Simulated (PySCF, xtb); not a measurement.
**Isomers of CH3ClSi2 in order of energy**

5 gas-phase structures of CH3ClSi2, found in a search over its isomers (lower ones may exist). Each was relaxed with GFN2-xTB; where two conformers were screened, the lower at r2SCAN-D4/def2-SVP is listed:

A. a singlet given by its coordinates
B. `Cl[SiH]1C[Si]1`, a singlet
C. `[SiH2]=C[Si]Cl`, a singlet
D. `C=[SiH][Si]Cl`, a singlet
E. `[Si]=C[SiH2]Cl`, a singlet

A (Å):

```xyz
7

C     0.7589   -1.7242    0.7705
Cl   -1.7158   -0.1852    1.8747
Si   -0.4420   -0.3653    0.1482
Si   -1.4837    1.1510   -1.0298
H     0.2241   -2.6395    1.0318
H     1.4969   -1.9749    0.0090
H     1.2961   -1.4019    1.6642
```

Close contacts (Å): C1–Si3 1.92, Cl2–Si3 2.15, Si3–Si4 2.18, C1–H5 1.09, C1–H6 1.09, C1–H7 1.09.

Question: Which do you expect lowest at r2SCAN-D4/def2-SVP, and how would the others follow?

Answer: Calculated order at r2SCAN-D4/def2-SVP: E (0.0), C (7.9), B (11.9), A (14.2), D (22.6) kcal/mol.

Energies above the lowest of each column, in kcal/mol; the last columns are at BLYP-D3(BJ)/def2-SVP geometries and were run for some of them only (a dash: not run or not comparable):

| structure | GFN2-xTB | HF/STO-3G | r2SCAN-D4/def2-SVP | BLYP-D3(BJ)/def2-SVP |
| --- | --- | --- | --- | --- |
| E | 0.0 | 0.0 | 0.0 | 0.0 |
| C | 11.8 | 11.9 | 7.9 | 8.0 |
| B | 10.5 | 0.2 | 11.9 | – |
| A | 2.5 | 24.0 | 14.2 | – |
| D | 13.4 | 29.5 | 22.6 | – |

Every level run on E puts it lowest or level with the lowest. Some further structures that were screened fall inside this span and aren't listed. Flexible structures stand in one conformer each, not always the lowest. Frequencies (GFN2-xTB) were run for E alone.

Over these structures GFN2-xTB departs from r2SCAN-D4/def2-SVP by 5.4 kcal/mol on average once a common shift is removed. The r2SCAN-D4/def2-SVP energy: about 7.5 s on a shared host (PySCF 2.14.0).

Hardware used for the timed runs behind this: 2 threads of Arm Neoverse V2. The machines were shared with other jobs.
